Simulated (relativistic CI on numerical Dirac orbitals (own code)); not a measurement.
Radial Dirac CI calculation of Ca³⁺.

Command:

```sh
python run_levels.py task.json out
```

Input:

```
atom Ca  Z=20  charge=3  electrons=17
nucleus A=40  rms_radius_fm=3.4776
hamiltonian dirac-coulomb  breit=on  qed=on  c_scale=1
orbitals kli  potential=per-configuration
slater_scale 1
correlation none
mixing on
grid step=0.0125 r_max=25.7
scf mixing=0.4 start=green max_iterations=150 tolerance=1e-06 node_fill=0.05
configurations
  [Ne] 3s2 3p5
end
```

Output:

```
SCF 1: [Ne] 3s2 3p5
 iter      energy (Ha)   residual   last orbital (Ha)
    1      -672.519293   1.56e+00     -3.65156
    2      -676.297693   6.93e-01     -2.89270
    3      -677.257558   3.47e-02     -2.43810
    4      -677.260461   3.72e-02     -2.51296
    5      -677.262835   2.60e-03     -2.48752
    6      -677.262850   1.56e-04     -2.48269
    7      -677.262852   3.65e-05     -2.48285
    8      -677.262853   7.65e-07     -2.48292
orbital energies (Ha): 1s -146.7149  2s -16.9621  2p1/2 -14.1269  2p3/2 -13.9911  3s -3.2101  3p1/2 -2.4981  3p3/2 -2.4829
configuration averages (Ha): Dirac-Coulomb, Breit, QED
  3p5                           -677.262853    0.190485    0.126031
levels: no., configuration, term, J, E (cm-1), weight
   1 3p5                    2P*  3/2              0.0  1.00
   2 3p5                    2P*  1/2           3156.6  1.00
lowest total energy -676.951131 Ha
end: converged
```

Against the reference input this run has: SCF tolerance 1e-06. The reference run ends at -676.951131 Ha with Breit and QED terms. The change (SCF tolerance 1e-06) leaves the energy and the levels as they were.

With so few configurations and no correlation, terms lie too far apart (by 10 to 50 % or more near neutrality), their order can be wrong, and levels of other configurations are missing.

Run time about 0.051 s of CPU on one thread of Intel Xeon Platinum 8488C (shared host).
